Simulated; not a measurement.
Computed order of ionisation of radon. At each step one electron was removed from each of the four highest sub-shells of the ion before, moves of one valence electron (up to charge 6) and the configuration listed by NIST were tried, and the lowest configuration was kept. Level of theory: Dirac Kohn-Sham, relativistic LDA (MacDonald-Vosko exchange, VWN5 correlation), spin-unpolarised, spherical densities, finite nucleus; Fermi nuclear charge, rms radius of each element as measured or else 0.836 A^(1/3) + 0.57 fm (a radial shooting solver on a logarithmic mesh with Libxc functionals). Sub-shells are occupied by j as written (lower j first in brackets).

species	lowest configuration found	NIST configuration	margin to the next tried (eV)	IE (eV)	NIST IE (eV)	kind
Rn	[Rn]	same	-	10.875	10.749	exp.
Rn+	[Hg] 6p(1/2: 2, 3/2: 3)	same	4.002	19.274	19.0	theory
Rn2+	[Hg] 6p(1/2: 2, 3/2: 2)	same	4.402	28.374	29	semi-emp.
Rn3+	[Hg] 6p(1/2: 2, 3/2: 1)	same	4.825	38.037	37	theory
Rn4+	[Hg] 6p(1/2: 2, 3/2: 0)	same	5.274	53.906	53	theory
Rn5+	[Hg] 6p(1/2: 1, 3/2: 0)	same	13.592	65.434	64	theory
Rn6+	[Hg]	same	14.157	92.039	88	theory
Rn7+	[Xe] 4f14 5d10 6s1	same	31.357	105.36	102	theory
Rn8+	[Xe] 4f14 5d10	same	33.629	155.01	154	theory
Rn9+	[Xe] 4f14 5d(3/2: 4, 5/2: 5)	same	4.957	175.83	174	theory
Rn10+	[Xe] 4f14 5d(3/2: 4, 5/2: 4)	same	5.165	197.22	195	theory
Rn11+	[Xe] 4f14 5d(3/2: 4, 5/2: 3)	same	5.377	219.16	218	theory
Rn12+	[Xe] 4f14 5d(3/2: 4, 5/2: 2)	same	5.592	241.61	240	theory
Rn13+	[Xe] 4f14 5d(3/2: 4, 5/2: 1)	same	5.810	264.56	264	theory

Reference values: NIST Atomic Spectra Database (exp. = measured, semi-emp. = semi-empirical, theory = theoretical value adopted there). Spin polarisation and multiplet splitting are left out, so open shells lie too high by an amount that depends on their filling.

Beside tabulated values, note that spin-unpolarised runs miss the spin-polarisation part of the exchange energy of open shells.

Cost: 15 timed runs behind this took 0.13 to 3 s of wall time each (median 0.14 s), on one thread (processor not recorded).
